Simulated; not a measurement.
Species: Fr I. Configuration: [Rn] 7s1 (the NIST ground configuration).

Calculated with a radial shooting solver on a logarithmic mesh with Libxc functionals: non-relativistic Kohn-Sham, PBE, spin-polarised, spherical densities, point nucleus; open shells are filled with parallel spins first (spin-orbit coupling, left out, can overturn this in heavy ions); relativity is left out, which matters for an element this heavy.

Energy parts (Ry):
total: -44959.3659
kinetic: 44949.6651
electron-nucleus: -106788.0725
Hartree: 17675.4522
exchange-correlation: -796.4107

Orbitals (lengths in bohr, moments of r in powers of bohr; r(90%) holds 90 % of the orbital's charge):
orbital	occ.	eigenvalue (Ry)	r(90%)	<r^2>
1s up	1	-6570.689	0.0309	0.0004039
1s down	1	-6570.689	0.0309	0.0004039
2s up	1	-1124.008	0.112	0.006232
2s down	1	-1124.008	0.112	0.006232
2p up	3	-1085.069	0.0992	0.004583
2p down	3	-1085.069	0.0992	0.004583
3s up	1	-276.0380	0.266	0.03792
3s down	1	-276.0379	0.266	0.03792
3p up	3	-257.2499	0.258	0.03471
3p down	3	-257.2498	0.258	0.03471
3d up	5	-222.1681	0.232	0.02642
3d down	5	-222.1680	0.232	0.02642
4s up	1	-65.81587	0.562	0.1746
4s down	1	-65.81571	0.562	0.1746
4p up	3	-57.34987	0.569	0.1766
4p down	3	-57.34970	0.569	0.1766
4d up	5	-41.63656	0.583	0.1788
4d down	5	-41.63638	0.583	0.1788
4f up	7	-20.07625	0.607	0.1787
4f down	7	-20.07607	0.607	0.1787
5s up	1	-13.02876	1.19	0.7874
5s down	1	-13.02834	1.19	0.7873
5p up	3	-9.94923	1.26	0.8791
5p down	3	-9.94874	1.26	0.8790
5d up	5	-4.71591	1.50	1.188
5d down	5	-4.71515	1.50	1.188
6s up	1	-1.67063	2.85	4.420
6s down	1	-1.66753	2.84	4.404
6p up	3	-0.92525	3.38	6.067
6p down	3	-0.91969	3.36	6.006
7s up	1	-0.15519	8.94	41.91

The highest occupied level is 7s up at -2.111 eV. The density falls to 0.001 e/bohr^3 at r = 4.86 bohr. The spin density at the nucleus is 3.930 e/bohr^3 (1s 0.010, 2s 0.003, 3s 0.001, 4s -0.001, 5s -0.004, 6s -0.123, 7s 4.045). Virial ratio -V/T = 2.00022. Spin moment in Bohr magnetons: 1. The electron density at the nucleus is 4.743e+05 e/bohr^3.

Time and hardware: the run behind this took 0.27 s of wall time on one thread (processor not recorded).
